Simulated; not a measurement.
Reactions of CH₄MgS₂, SMILES `C[S][Mg][SH]`.

Isolated molecules relaxed with PBE0-D4/def2-TZVP; ΔE leaves out vibrations. CCSD(T)/CBS is the MP2 limit (def2-TZVPP, def2-QZVPP) plus CCSD(T) − MP2 in def2-TZVPP, frozen cores. This one scheme is used for every species. Functionals use def2-TZVPP. B3LYP here is the variant with VWN-RPA as its local correlation; programs differ in this. Open shells (•) are unrestricted, without spin–orbit coupling. For Mg outer-core shells are correlated without core-valence functions, which leaves a few kJ/mol of doubt a bond. Each species was taken in one conformer, which may not be the lowest.

```csv
reaction,CCSD/CBS(def2) (kJ/mol),ωB97M-V (kJ/mol),B3LYP-D4 (kJ/mol),PBE0-D4 (kJ/mol)
`C[S][Mg][SH]` + PH₃ → `[MgH][SH]` + `CSP`,111,101,100,99
`C[S][Mg][SH]` + CH₃SH → `C[S][Mg][S]C` + H₂S,19,20,18,19
`C[S][Mg][SH]` + `NBCl` → `C[S][Mg][Cl]` + `NBS`,-44,-43,-44,-43
`C[S][Mg][SH]` + CH₃OH → `C[O][Mg][SH]` + CH₃SH,-7,-4,-6,4
`C[S][Mg][SH]` + `[SiH3][O][Al]([Cl])[Cl]` → `[SiH3][O][Mg][SH]` + `C[S][Al]([Cl])[Cl]`,7,9,10,7
`C[S][Mg][SH]` → `C[S][Mg]`• + `[SH]`•,365,363,335,342
`C[S][Mg][SH]` + H–F → `C[S][Mg][F]` + H₂S,-44,-47,-51,-38
`C[S][Mg][SH]` + H–F → `[F][Mg][SH]` + CH₃SH,-63,-67,-69,-57
`C[S][Mg][SH]` + `FC([SiH3])S` → `[SH][Mg][SH]` + `CSC(F)[SiH3]`,-30,-31,-29,-30
`C[S][Mg][SH]` + `C[O][AlH][CH2]F` → `C[O][Mg][SH]` + `C[S][AlH][CH2]F`,20,23,23,21
```

(1) Give the CCSD(T)/CBS values in the same order. (Estimate.)

Largest T1 diagnostic: 0.013, for PH₃.

## Answers

(1) Computed: 109, 18, -42, -5, 4, 373, -42, -61, -30, 19 kJ/mol.

Wall times of runs on species here (2 to 12 atoms): PBE0-D4/def2-TZVPP single point (25 runs), 0.15 to 17 s each on 2 to 4 threads; PBE0-D4/def2-TZVP vibrational analysis (21 runs), 1.2 s to 4.3 min each on 2 to 4 threads, plus one NVIDIA H100 GPU for one of the runs. They ran on various AMD EPYC, Arm Neoverse and Intel Xeon processors (where recorded). Some hosts and some GPUs were shared, so the times are rough. The program was a development build.
